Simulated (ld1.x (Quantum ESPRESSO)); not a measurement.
## Transferability test, TM potential for berkelium (Bk)

```
Element                 : Bk (Z = 97)
Generator               : ld1.x (Quantum ESPRESSO) 7.5
Type                    : norm-conserving Troullier–Martins (Kleinman–Bylander form)
Functional              : PBE
Relativity              : scalar-relativistic
Frozen core             : [Xe] 4f14 5d10 6s2
Valence charge          : 17
Reference configuration : 5f9 6p6 6d0 7s2 7p0
Partial waves           : 7s (bound): rc 3.25 bohr; 6d (bound, empty): rc 3.80 bohr; 5f (bound): rc 1.55 bohr; 6p (bound): rc 1.75 bohr
Local potential         : the p channel
Core correction         : a·sin(br)/r model core inside 0.90 bohr
```

Energies are relative to the spin-unpolarised reference configuration 5f9 6p6 6d0 7s2 7p0; without spin polarisation the order of configurations can differ from experiment. Not all tests gave a result: 1 of 7 tests not solved or not reliable. Left out of the table: 5f9 6p6 6d0 7s1 7p1 (solver errors, printed error -1.7 eV). The frozen-core shift is the all-electron ΔE with the core orbitals held at their reference shape minus the fully relaxed ΔE.

**Question.** Give the all-electron excitation energy and the error of the potential for: 5f9 6p6 6d0 7s1 7p0; 5f9 6p6 6d0 7s0 7p0; 5f8 6p6 6d0 7s0 7p0; 5f8 6p6 6d0 7s2 7p0; 5f9 6p6 6d0 7s1.5 7p0; 5f8 6p6 6d1 7s2 7p0.

**Answer.**

| valence configuration | charge | ΔE all-electron (eV) | error AE − PS (meV) | frozen-core shift (meV) |
| --- | --- | --- | --- | --- |
| 5f9 6p6 6d0 7s1 7p0 | +1 | 6.524 | -3.7 | +6.2 |
| 5f9 6p6 6d0 7s0 7p0 | +2 | 18.703 | -39 | +16 |
| 5f8 6p6 6d0 7s0 7p0 | +3 | 43.305 | +89 | +43 |
| 5f8 6p6 6d0 7s2 7p0 | +1 | 9.330 | +195 | +8.0 |
| 5f9 6p6 6d0 7s1.5 7p0 | +0.5 | 2.598 | -1.6 | +2.5 |
| 5f8 6p6 6d1 7s2 7p0 | 0 | 4.216 | -23 | +4.2 |

Levels in the configuration 5f8 6p6 6d0 7s0 7p0:

| level | all-electron (eV) | pseudo (eV) |
| --- | --- | --- |
| 5f | -31.801 | -31.818 |
| 6p | -50.554 | -50.515 |

Time and hardware: the calculation behind this took 6.5 s of wall time on one thread (processor not recorded).
